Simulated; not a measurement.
Results of a calculation; reference values are marked as such.
Q: The thorium ion Th7+ is in [Hg] 6p3. Code: a radial shooting solver on a logarithmic mesh with Libxc functionals. Model: scalar-relativistic Kohn-Sham, BLYP, spin-polarised, spherical densities, finite nucleus; Fermi nuclear charge, rms radius of each element as measured or else 0.836 A^(1/3) + 0.57 fm. Open shells are filled with parallel spins first. One electron is removed from 6s, 6p, 5d, 5p in turn, with full relaxation. Which removal costs least, and what does each cost?

A: 6p 99.908 eV; 6s 123.78 eV; 5d 177.57 eV; 5p 279.13 eV. The 6p electron leaves first.

Cost: 5 timed runs behind this took 0.38 to 0.46 s of wall time each (median 0.4 s), on one thread (processor not recorded).
